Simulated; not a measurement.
Reactions of C2H7BGeO (`BO[C](=C)[GeH3]`).

Calculated with an electronic-structure code (gas phase, PBE0-D4/def2-TZVP geometries, no zero-point term in ΔE). CCSD(T)/CBS is the MP2 limit (def2-TZVPP, def2-QZVPP) plus CCSD(T) − MP2 in def2-TZVPP, frozen cores. This one scheme is used for every species, atoms too. Functionals use def2-TZVPP. No spin–orbit coupling; open shells (•) take unrestricted orbitals. Spin–orbit coupling would lower the free atoms: a little for B, C, O; clearly for Ge. Bonds to Ge are less sure, by a few kJ/mol each and by 10 to 20 or more in all where they break to atoms, as the def2 sets lack core-valence functions. Scalar relativity is left out up to krypton. One conformer a species, not always the lowest.

```
                                                                 reaction  CCSD(T)/CBS(def2) (eV)
`BO[C](=C)[GeH3]` + `[NH2][AlH][SiH3]` → `[SiH3][AlH][GeH3]` + `BOC(=C)N`                       ?
                     `BO[C](=C)[GeH3]` + `NCS` → `SC[NH][GeH3]` + `BOC=C`                   -0.30
                          `BO[C](=C)[GeH3]` → B• + 2 C• + Ge• + 7 H• + O•                   45.46
                    `BO[C](=C)[GeH3]` + `C=N` → `C=N[C](=C)[GeH3]` + `BO`                   -0.40
                                 `BO[C](=C)[GeH3]` → `C[B]1O[CH2][GeH2]1`                       ?
                              `BO[C](=C)[GeH3]` + NH₃ → `BOC(=C)N` + GeH₄                    0.29
```

Task: Fill in the missing values. (Best estimate.)

Result: Computed: `BO[C](=C)[GeH3]` + `[NH2][AlH][SiH3]` → `[SiH3][AlH][GeH3]` + `BOC(=C)N`: +1.02 eV; `BO[C](=C)[GeH3]` → `C[B]1O[CH2][GeH2]1`: -0.72 eV.

Largest T1 diagnostic: 0.014, for `BOC(=C)N`.

Wall-clock times of runs on species here (4 to 12 atoms): PBE0-D4/def2-TZVPP single point (13 runs), 0.46 to 13 s each; MP2/def2-QZVPP single point (9 runs), 6 to 69 s each; PBE0-D4/def2-TZVP vibrational analysis (8 runs), 7.5 s to 7.1 min each; CCSD(T)/def2-TZVPP single point (13 runs), 1.6 s to 3.7 min each. They ran on 2 to 4 threads of various AMD EPYC, Arm Neoverse and Intel Xeon processors (where recorded). Some hosts were shared with other jobs. The program was a development build.
